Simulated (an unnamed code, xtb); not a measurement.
Species: BH, net charge 0, singlet state. SMILES: [BH]

Atoms: B1, H2. Bonds: B1-H2.

Optimised bond lengths (Å) and angles (degrees) at several levels: GFN2-xTB with xtb; HF/def2-TZVP with the unnamed code; r2SCAN/def2-TZVP with the unnamed code; B3LYP-D3(BJ)/def2-TZVP with the unnamed code; PBE0/def2-TZVP with the unnamed code.

```json
[
 {"coordinate": "B1-H2", "GFN2-xTB": "1.165", "HF/def2-TZVP": "1.221", "r2SCAN/def2-TZVP": "1.242", "B3LYP-D3(BJ)/def2-TZVP": "1.233", "PBE0/def2-TZVP": "(withheld)"}
]
```

Task: What belongs in the gaps?

Result: 
- B1-H2, PBE0/def2-TZVP: 1.241
